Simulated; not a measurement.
Reaction (redistribution): `[NH2][GaH][SiH2][SiH3]` + `C#[C][GeH2][F]` → `C#[C][GeH2][GaH][NH2]` + `F[SiH2][SiH3]`

Gas-phase electronic energies from the program, PBE0-D4/def2-TZVP geometries. CCSD(T)/CBS adds triple-zeta CCSD(T) − MP2 to the extrapolated MP2 energy (def2 sets, frozen cores). DFT in def2-TZVPP. B3LYP here is the variant with VWN-RPA as its local correlation; programs differ in this. For Ga, Ge outer-core shells are correlated without core-valence functions, which leaves a few kJ/mol of doubt a bond. Scalar relativity is left out up to krypton. Each species was taken in one conformer, which may not be the lowest.

Task: Is it downhill or uphill in electronic energy at CCSD(T)/CBS, and by how much? (Best estimate.)

Result: the program gave: Downhill: ΔE = -78.0 kJ/mol.

Task: What do these levels give: ωB97X-V, ωB97M-V, PBE, B3LYP, SCS-MP2/def2-QZVPP, MP2/CBS(def2)? (An estimate is asked.)

Result: the program gave: ωB97X-V -71.1, ωB97M-V -75.4, PBE -66.6, B3LYP -77.2, SCS-MP2/def2-QZVPP -77.9, MP2/CBS(def2) -81.6 kJ/mol.

Largest T1 diagnostic among the species: 0.015.

From PBE to PBE0 (25 % exact exchange), in def2-TZVPP and without D4, ΔE moves by −3.3 kJ/mol.

Wall times of runs on species here (7 to 12 atoms): PBE0-D4/def2-TZVPP single point (4 runs), 1.9 to 4.5 s each on 2 to 4 threads, plus one NVIDIA H100 GPU for one of the runs; PBE0-D4/def2-TZVP vibrational analysis (2 runs), 40 to 82 s each on 2 threads. They ran on AMD EPYC 7R13 or Arm Neoverse V1 (where recorded). Some hosts and some GPUs were shared, and the program was a development build.
